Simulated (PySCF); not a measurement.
Substituent chemical shifts

Parent skeleton `[O:1]=[C:2]=[C:3]([CH:4]=[O:5])[CH2:6][SiH3:7]`; one hydrogen on atom 6 is replaced by X. Hydrogens on one atom are averaged.

One computed conformer, non-relativistic, no solvent, one averaged value for each set of equivalent atoms. Structure optimised with GFN2-xTB; shielding tensors at PBE0/pcSseg-1 (GIAO); PySCF 2.14.0 with density-fitted response routines.

Chemical shifts δ = σref − σ; ¹⁷O (σref 336.08) against H2O; ¹³C (σref 186.93) and ²⁹Si (σref 349.16) and ¹H (σref 31.72) against TMS, all at this level.

Parent (X = H): O1 420.3, C2 210.5, C3 49.4, C4 186.2, O5 647.6, C6 4.1, Si7 -72.1, H(C4) 10.01, H(C6) 1.53 ppm. Effects are Δδ = δ(X) − δ(H), positive for deshielding.

Four derivatives gave (Δδ, ppm):
```json
{"compound": "1", "O1": "+4.7", "C2": "-3.9", "C3": "+9.0", "C4": "-1.0", "O5": "-1.5", "C6": "+57.2", "Si7": "+2.2", "H(C4)": "-0.11", "H(C6)": "+4.12"}
{"compound": "2", "O1": "-23.7", "C2": "-10.9", "C3": "+0.7", "C4": "+1.7", "O5": "-67.8", "C6": "+29.5", "Si7": "-0.2", "H(C4)": "-0.39", "H(C6)": "+1.49"}
{"compound": "3", "O1": "+0.4", "C2": "-0.3", "C3": "+8.6", "C4": "+5.8", "O5": "-52.0", "C6": "+20.3", "Si7": "+13.2", "H(C4)": "-0.42", "H(C6)": "+0.41"}
{"compound": "4", "O1": "+8.1", "C2": "+1.4", "C3": "+14.8", "C4": "-0.3", "O5": "-3.4", "C6": "+12.1", "Si7": "+9.1", "H(C4)": "-0.06", "H(C6)": "+0.46"}
```

Problem. Their substituents are C2H5, CH2SiH3, CH=NMe, OCHO. Which is which?

Solution. 1: X = OCHO (O=C=C(C=O)[C@@H]([SiH3])OC=O); 2: X = CH=NMe (C/N=C/[C@@H]([SiH3])C(=C=O)C=O); 3: X = C2H5 (CC[C@@H]([SiH3])C(=C=O)C=O); 4: X = CH2SiH3 (O=C=C(C=O)[C@H]([SiH3])C[SiH3]).

Unscaled 17O shifts of doubly bonded oxygen tend to come out too high, by tens of ppm or more. Experimental scales use liquid or dissolved standards, which lie at an offset from isolated H2O (liquid H2O: subtract about 36 ppm).

Time and hardware: 5 timed runs behind this (PBE0/pcSseg-1 NMR shielding; inputs of 13 to 19 atoms) needed 18 to 89 s of wall time each (median 40 s), on one thread of Arm Neoverse V2 or Intel Xeon Platinum 8259CL. The hosts were shared with other jobs.
